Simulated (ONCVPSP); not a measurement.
# Pseudopotential generation for S: ONCV, PBEsol, scalar-relativistic.

* Element: sulfur (S)
* Generator: ONCVPSP 4.0.1
* Type: optimised norm-conserving Vanderbilt (ONCV)
* Functional: PBEsol
* Relativity: scalar-relativistic
* Frozen core: [He]
* Valence charge: 14
* Reference configuration: 2s2 2p6 3s2 3p4
* Partial waves: 2s+3s: rc 0.70 bohr, ncon 3, nbas 6, qcut 15.6 1/bohr, 3 projectors, debl 0.8 Ha; 2p+3p: rc 0.65 bohr, ncon 4, nbas 8, qcut 21.4 1/bohr, 3 projectors, debl 3.9 Ha
* Local potential: polynomial inside 0.55 bohr (lpopt 4, dvloc0 4 Ha)
* Core correction: Teter function, fcfact 3.25, rcfact 1.45

All-electron outer shells of the reference configuration (PBEsol, scalar-relativistic, ld1.x):

| shell | level (eV) | outermost node (bohr) | outermost maximum (bohr) |
| --- | --- | --- | --- |
| 1s | -2401.74 | – | 0.06 |
| 2s | -211.24 | 0.13 | 0.39 |
| 2p | -156.32 | – | 0.33 |
| 3s | -17.19 | 0.60 | 1.40 |
| 3p | -6.98 | 0.58 | 1.61 |

Estimate the cutoffs (Ha) at which the residual kinetic energy of the hardest occupied pseudo-wave falls to 1 and 0.1 mHa per electron.

183 Ha and 206 Ha.

What does a ghost test show?

No bound ghost flagged; no localised positive-energy state flagged.

Tests: 2s2 2p6 3s2 3p3; 2s2 2p6 3s2 3p2; 2s2 2p6 3s2 3p1; 2s1 2p6 3s2 3p4. Which has the largest error in its energy relative to the reference configuration, and how large is it?

2s1 2p6 3s2 3p4, with -316 meV (all-electron minus pseudo) on +226.85 eV.

The ONCVPSP run behind this took 4.1 s (wall time) on one thread (processor not recorded).
